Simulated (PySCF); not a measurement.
# Electron correlation in Ru- (ruthenium, charge -1)

[Kr] 4d7 5s2, high-spin 4F determinant. Calculation: PySCF 2.14, in x2c-TZVPPall with one added diffuse shell each of s, p, d, f type (9s7p7d3f1g, 95 functions); scalar relativity by spin-free X2C-1e. Frozen: [Kr]; 9 electrons correlated.

```tsv
level	correlation energy (mhartree)
CCSD	-225.73
(T)	-12.47
CCSD(T)	-238.20
```

Diagnostics: T1 = 0.073, D1 = 0.3016, largest double amplitude 0.095.

Task: Is a single reference adequate?

Result: Not fully. T1 exceeds 0.03, a sign that the reference determinant is poor.
